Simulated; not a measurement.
Species: H$_{4}$F$_{3}$, net charge 1, singlet state. It need not be the lowest isomer of its formula. 
Structure (B3LYP-D3(BJ)/def2-TZVP minimum search):
```xyz
7

F      0.5322     0.6156    -0.0701
H      0.0962     0.1787    -0.9095
H      0.2627     0.2365     0.8623
F     -0.0975    -0.2629     2.0085
H      0.2364     0.0585     2.8277
F     -0.4681    -0.3914    -1.9340
H     -0.2944    -0.1256    -2.8201
```
Charge +1, spin multiplicity 1.

Parts of the frozen-core correlation energy in STO-3G (hartree). Frozen orbitals: 3; correlated occupied orbitals by spin: 12 and 12; virtual: 4 and 4. Spin-orbit coupling is left out. No relativistic terms.

```csv
term,value
reference (HF),-296.16350
MP2 opposite-spin,-0.06848
MP2 same-spin,[?]
CCSD correlation,[?]
(T),[?]
FCI minus CCSD(T),-0.00029
T1 diagnostic,0.008
largest doubles amplitude,0.035
```

**Question.** Fill in the missing entries.

**Answer.** 
- MP2 same-spin, value: -0.00649
- CCSD correlation, value: -0.09692
- (T), value: -0.00147
